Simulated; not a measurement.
Tl IV, 78 electrons, occupied as [Kr] 4d10 4f14 5s1 5p6 5d10 6p1 (not the ground configuration). Method: scalar-relativistic Kohn-Sham, SCAN, spin-polarised, spherical densities, finite nucleus; open shells are filled with parallel spins first (spin-orbit coupling, left out, can overturn this in heavy ions); meta-GGA in the generalised Kohn-Sham scheme; Fermi nuclear charge, rms radius 5.4759 fm; computed with a radial shooting solver on a logarithmic mesh with Libxc functionals.

Unscreened Slater integrals over Kohn-Sham orbitals (eV). They are taken over the spin-up orbitals.

F0(6p,6p): 9.4946
F2(6p,6p): 5.2486
F0(6p,5d): 11.507
F2(6p,5d): 3.8777
G1(6p,5d): 1.5328
G3(6p,5d): 1.3244
F0(6p,5p): 11.868
F2(6p,5p): 3.0030
G0(6p,5p): 0.53202
G2(6p,5p): 0.72576
F0(6p,4f): 12.507
F2(6p,4f): 1.3988
G2(6p,4f): 0.32239
G4(6p,4f): 0.30408
F0(5d,5d): 19.071
F2(5d,5d): 9.9984
F4(5d,5d): 6.6869
F0(5d,5p): 21.276
F2(5d,5p): 10.788
G1(5d,5p): 13.157
G3(5d,5p): 8.2009
F0(5d,4f): 24.511
F2(5d,4f): 6.0313
F4(5d,4f): 2.8513
G1(5d,4f): 1.8721
G3(5d,4f): 1.8373
G5(5d,4f): 1.4925
F0(5p,5p): 24.629
F2(5p,5p): 13.317
F0(5p,4f): 30.333
F2(5p,4f): 9.4354
G2(5p,4f): 3.3879
G4(5p,4f): 2.9313
F0(4f,4f): 53.225
F2(4f,4f): 26.691
F4(4f,4f): 17.056
F6(4f,4f): 12.363

Derived for the open shells (J is the average intra-shell exchange parameter used in DFT+U). 6p: J = F2/5 = 1.050 eV.

Timing: the calculation behind this took 0.36 s of wall time on one thread (processor not recorded).
